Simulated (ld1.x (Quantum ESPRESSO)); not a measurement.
neptunium (Np): RRKJ pseudisation with PBEsol, scalar-relativistic reference atom.

neptunium, norm-conserving RRKJ (Kleinman–Bylander form), made with ld1.x (Quantum ESPRESSO) 7.5 (PBEsol, scalar-relativistic). Core [Xe] 4f14 5d10, reference 5f4 6s2 6p6 6d1 7s0 7p0 (charge +2). Waves: 6p (bound): rc 2.35 bohr; 6d (bound): rc 3.00 bohr; 5f (bound): rc 1.50 bohr; 6s (bound): rc 2.45 bohr. Local part: the s channel. Core correction: a·sin(br)/r model core inside 0.95 bohr. rho0 = 0.001.

All-electron outer shells of the reference configuration (PBEsol, scalar-relativistic, ld1.x):

```
shell  level (eV)  outermost node (bohr)  outermost maximum (bohr)
   5p     -230.56                   0.40                      0.69
   5d     -117.89                   0.42                      0.78
   6s      -63.34                   0.76                      1.32
   6p      -37.29                   0.87                      1.58
   5f      -17.53                   0.43                      1.02
   7s      -15.08                   1.69                      3.13
   6d      -14.29                   1.04                      2.24
   7p      -10.07                   2.10                      4.02
```

(1) Estimate the cutoffs (Ry, on a coarse ladder) from which the occupation-weighted sum of valence levels, in a spherical-Bessel basis at the reference potential, stays within 10 and 1 mRy of its value at 400 Ry.

(2) Does the potential have ghost states?

(3) Which valence shell sets the plane-wave cutoff?

(4) Tests: 5f4 6s2 6p6 6d1 7s2 7p0; 5f4 6s2 6p6 6d1 7s1 7p0; 5f4 6s2 6p6 6d0 7s0 7p0; 5f4 6s2 6p6 6d1 7s0 7p1; 5f3 6s2 6p6 6d2 7s1 7p0; 5f5 6s2 6p6 6d0 7s1 7p0; 5f4 6s1 6p6 6d1 7s2 7p0. Which has the largest error in its energy relative to the reference configuration, and how large is it?

Results:

(1) 90 Ry and 100 Ry.

(2) No extra level below or beside the all-electron valence levels (p, d, f, s tested).

(3) 5f: its level needs 90 Ry to come within 1 mRy, against 30 Ry for 6s.

(4) 5f4 6s1 6p6 6d1 7s2 7p0, with +6783 meV (all-electron minus pseudo) on +35.98 eV.

Run time: the run behind this took 2.6 s (wall time) on one thread (processor not recorded).
